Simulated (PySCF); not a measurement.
Method: PySCF, delta-SCF UKS SCAN, pcX-2 on the ionised atom, pcseg-1 elsewhere, spin-free X2C. Geometries: PBE0-D3(BJ)/def2-SVP; isolated species, one conformer each. Kα1 is taken as the energy difference of the 1s-hole and 2p3/2-hole states at the ground state's geometry. The 2p values aren't plain energy differences: one relaxed spin-free 2p hole is combined with a matrix within the shell (ground-state 2p orbital-energy differences and spin–orbit coupling). 2p3/2, the mean of its two sublevels, lies a third of the splitting below the shell's mean and 2p1/2 two thirds above it; the statistical areas are 2:1.

```csv
site,Si 2p3/2 (eV)
Si1 in `[SiH3:1]/[CH:2]=[C:3](/[SiH3:4])[Cl:5]`,106.79
Si5 in `[CH3:1][O:2][SiH2:3][NH:4][SiH3:5]`,107.09
Si4 in `[CH2:1]=[CH:2][SiH2:3][SiH2:4][Cl:5]`,107.39
silicon in `C=CC[SiH2]F`,107.82
```

Problem. What are the Si 1s binding energies, and the Kα1 emission energies that follow?

Solution. 
| site | bonded to | 1s (eV) | 2p3/2 (eV) | Kα1 = 1s − 2p3/2 (eV) |
| --- | --- | --- | --- | --- |
| Si1 in `[SiH3:1]/[CH:2]=[C:3](/[SiH3:4])[Cl:5]` | C and 3 H | 1846.57 | 106.79 | 1739.78 |
| Si5 in `[CH3:1][O:2][SiH2:3][NH:4][SiH3:5]` | N and 3 H | 1846.95 | 107.09 | 1739.86 |
| Si4 in `[CH2:1]=[CH:2][SiH2:3][SiH2:4][Cl:5]` | Cl, 2 H and Si | 1847.18 | 107.39 | 1739.79 |
| silicon in `C=CC[SiH2]F` | F, C and 2 H | 1847.70 | 107.82 | 1739.88 |

Ranges: 1s 1.13 eV, 2p3/2 1.03 eV, Kα1 0.10 eV. A straight-line fit of 1s on 2p3/2 has slope 1.07.

Time and hardware: 4 timed runs behind this (inputs of 12 to 14 atoms) took 40 to 49 s of wall time each, on one thread of Arm Neoverse V1 or Arm Neoverse V2 (where recorded). Some hosts were shared with other jobs.
